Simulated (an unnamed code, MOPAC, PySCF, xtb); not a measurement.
Dimer: HF (SMILES F) (first 2 atoms) with CH6Si (SMILES C[SiH3]); geometry from B3LYP-D3(BJ)/def2-TZVP, rigid monomers moved along the line of their centres of mass till H2···H8 is 2.93 Å.
(charge 0, multiplicity 1):
```xyz
10

F      0.46225     0.63421    -0.36073
H      0.76977     0.16003     0.38074
C     -1.46344     0.19889     3.93486
Si     0.03431    -0.85898     4.29820
H     -1.16685     1.20808     3.64556
H     -2.10382     0.26948     4.81590
H     -2.05037    -0.22398     3.11826
H      0.90817    -0.95198     3.08803
H     -0.34027    -2.24665     4.65245
H      0.87030    -0.28409     5.37618
```

| level | interaction energy (kJ/mol) | minus MP2/CBS(aug-cc-pV(D+d)Z, aug-cc-pV(T+d)Z) + ΔCCSD(T)/aug-cc-pV(D+d)Z | cost |
|---|---|---|---|
| GFN-FF | -1.3 | 2.1 | - |
| PM7 | -1.5 | 1.9 | - |
| HF/STO-3G (no counterpoise) | -0.8 | 2.6 | - |
| HF/6-31G* | -2.6 | 0.8 | - |
| HF/aug-cc-pV(D+d)Z | -2.6 | 0.8 | - |
| HF/aug-cc-pV(T+d)Z | -2.5 | 0.9 | - |
| B3LYP/6-31G* (no counterpoise) | -3.0 | 0.4 | - |
| PBE0-D3(BJ)/def2-TZVPPD | -4.0 | -0.6 | ×1 |
| M06-2X/6-31G* (no counterpoise) | -3.5 | -0.1 | - |
| MP2/6-31G* | -2.8 | 0.6 | - |
| MP2/aug-cc-pV(D+d)Z | -3.2 | 0.2 | - |
| MP2/aug-cc-pV(T+d)Z | -3.3 | 0.1 | ×1 |
| CCSD/aug-cc-pV(D+d)Z | -3.2 | 0.2 | - |
| MP2/CBS(aug-cc-pV(D+d)Z, aug-cc-pV(T+d)Z) + ΔCCSD(T)/aug-cc-pV(D+d)Z | -3.4 | 0.0 | ×7 |

 The comparison column counts from a level with limits of its own.

The rows run from -4.0 (PBE0-D3(BJ)/def2-TZVPPD) to -0.8 kJ/mol (HF/STO-3G (no counterpoise)). From aug-cc-pV(D+d)Z to aug-cc-pV(T+d)Z MP2 changes by -0.1.

Monomers are frozen at their geometry in the pair; levels with a basis set take the counterpoise correction. Rows marked so take none.

Correlated levels freeze the cores. CBS(a, b) extrapolates the correlation energy as X⁻³ and adds the Hartree–Fock energy of set b. Rows in 6-31G*, STO-3G carry no dispersion term and start afresh at each structure (6-31G* with six Cartesian d functions). MP2/6-31G* freezes PySCF's default core. The state reached by PM7 isn't checked; PM7 holds dispersion and hydrogen-bond terms.

The values were computed with the unnamed code (Gaussian basis) for Hartree–Fock, density functionals and correlated methods; MOPAC for PM7 (differences of heats of formation); PySCF for 6-31G* rows, STO-3G rows, the dispersion terms; xtb for the GFN methods. Values without a source in brackets are computed.

Costs are rough ratios of core time to PBE/def2-TZVPPD (about 11 s over the structures, on one shared machine); a dash marks a level with no comparable run of its own.

The unnamed code is a program for electronic structure.
